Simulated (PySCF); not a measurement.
Results of a calculation; reference values are marked as such.
**Si3GeH10N**

The system: Si3GeH10N, a small molecule (built as: Ge site whose three back bonds go to SiH3, H, N(SiH3)2); neutral, doublet. The structure, one conformer, was relaxed in the gas phase by PBE0-D3(BJ)/def2-SVP. No frequency run checks that it is a minimum.

SMILES: [SiH3][GeH][N]([SiH3])[SiH3]

| atom | x (Å) | y (Å) | z (Å) |
| --- | --- | --- | --- |
| Ge1 | 1.188 | 0.965 | -0.020 |
| Si2 | 2.589 | -0.983 | -0.134 |
| N3 | -0.615 | 0.488 | -0.057 |
| Si4 | -1.239 | -0.582 | -1.297 |
| Si5 | -1.687 | 1.162 | 1.159 |
| H6 | 1.334 | 1.708 | 1.341 |
| H7 | 3.989 | -0.557 | 0.170 |
| H8 | 2.160 | -2.029 | 0.848 |
| H9 | 2.540 | -1.562 | -1.509 |
| H10 | -1.797 | -1.837 | -0.704 |
| H11 | -2.321 | 0.073 | -2.094 |
| H12 | -0.109 | -0.939 | -2.207 |
| H13 | -1.445 | 0.560 | 2.507 |
| H14 | -1.503 | 2.641 | 1.268 |
| H15 | -3.094 | 0.866 | 0.745 |

EPR values by unrestricted B3LYP, IGLO-III on N Si, def2-TZVP-core on Ge, pcH-1 on H (-core: s and p functions uncontracted, three tight s functions added).

**Question.** Predict g and the largest hyperfine couplings. Where does the spin sit?

**Answer.** g = 2.0020, 2.0032, 2.0195. The spin sits on Ge1 (73 %, bonded to 1 N + 1 Si + 1 H) by Mulliken populations.
```json
{"atom": "Ge1", "isotope": "73Ge", "isotropic (MHz)": "-200.8", "dipolar, principal values (MHz)": "-54.6, 26.7, 27.8"}
{"atom": "Si2", "isotope": "29Si", "isotropic (MHz)": "-110.7", "dipolar, principal values (MHz)": "-28.2, 12.6, 15.6"}
{"atom": "H6", "isotope": "1H", "isotropic (MHz)": "64.5", "dipolar, principal values (MHz)": "-6.7, 1.6, 5.1"}
{"atom": "H8", "isotope": "1H", "isotropic (MHz)": "64.5", "dipolar, principal values (MHz)": "-3.0, 0.2, 2.8"}
{"atom": "N3", "isotope": "14N", "isotropic (MHz)": "11.7", "dipolar, principal values (MHz)": "-6.4, -6.4, 12.8"}
{"atom": "H9", "isotope": "1H", "isotropic (MHz)": "-7.8", "dipolar, principal values (MHz)": "-2.6, -1.1, 3.7"}
```

**Question.** How do the isotropic couplings move with BHandHLYP?

**Answer.** Ge1 -200.8 to -219.0 MHz, Si2 -110.7 to -110.1 MHz, H6 64.5 to 64.2 MHz, H8 64.5 to 63.9 MHz.

Hyperfine couplings lack scalar relativity, which matters from Cu on.

The 2 runs behind this took 9 min in all, one thread each of Intel Xeon Platinum 8175M on a shared host, launched as `OMP_NUM_THREADS=1 python cluster_run.py task.json out`.
